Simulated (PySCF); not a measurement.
## Finite-field polarisability of Si²⁺ (silicon, charge +2)

[Ne] 3s2, closed-shell 1S. All numbers are calculated (PySCF 2.14, the spin-free X2C one-electron Hamiltonian (Gaussian nucleus), in aug-cc-pCVTZ-DK with one added diffuse shell each of s, p, d, f type (9s8p6d4f, 91 functions)). Frozen: [Ne]. Energy changes in a uniform field (μhartree):

| axis | F (au) | HF | MP2 | CCSD | CCSD(T) |
| --- | --- | --- | --- | --- | --- |
| x | 0.004 | -99.375 | -96.554 | -95.418 | -95.418 |
| x | 0.008 | -397.520 | -386.236 | -381.695 | -381.695 |

Derive α along x at CCSD(T) from the two fields.

With ΔE = −αF²/2 − γF⁴/24, α = −(16 ΔE(F) − ΔE(2F))/(6F²) = 11.93 bohr³.

And the mean polarisability at each level?

HF 12.42, MP2 12.07, CCSD 11.93, CCSD(T) 11.93 bohr³.

The same two fields give the second hyperpolarisability, to two digits from the fit; its basis error is larger: HF 150, MP2 160, CCSD 180, CCSD(T) 180 au.
